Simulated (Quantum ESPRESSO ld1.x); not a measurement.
Task: These are the eigenvalues of the occupied orbitals of an atom or ion with whole-number occupations (hartree). Calculated with ld1.x of Quantum ESPRESSO 7.5: Dirac Kohn-Sham, Engel-Vosko exchange with Perdew-Wang LDA correlation, spin-unpolarised, spherical densities, point nucleus.

1s1/2: -5513.1734
2s1/2: -1072.7747
2p1/2: -1036.4731
2p3/2: -797.7422
3s1/2: -279.5032
3p1/2: -263.2640
3p3/2: -206.7660
3d3/2: -182.6699
3d5/2: -172.0174
4s1/2: -75.5002
4p1/2: -68.0170
4p3/2: -52.5433
4d3/2: -41.1651
4d5/2: -38.4574
4f5/2: -23.4656
4f7/2: -22.7044
5s1/2: -17.7351
5p1/2: -14.6345
5p3/2: -10.5821
5d3/2: -6.1528
5d5/2: -5.5593
6s1/2: -2.7488
6p1/2: -1.8172
6p3/2: -1.1854
5f5/2: -0.6788
5f7/2: -0.5906
7s1/2: -0.3969
6d3/2: -0.2925
6d5/2: -0.2637

Which element is it, and in what charge state? The configuration may be excited. Open shells, if any, are shared by 2j + 1.

Result: Z = 102, nobelium, charge +1: No+ in [Xe] 4f14 5d10 5f14 6s1 6p6 7s1 6d1. The list shows which subshells hold electrons but not how many an open one holds; the 1s level, -5513.2 hartree, gives Z - s = 105.0 by -(Z - s)^2/2, which with screening and relativity narrows Z to a few neighbours, and the depths of the outer levels then fix element, charge and occupations together.

Run time: the calculation behind this took 1.4 s of wall time on one thread (processor not recorded).
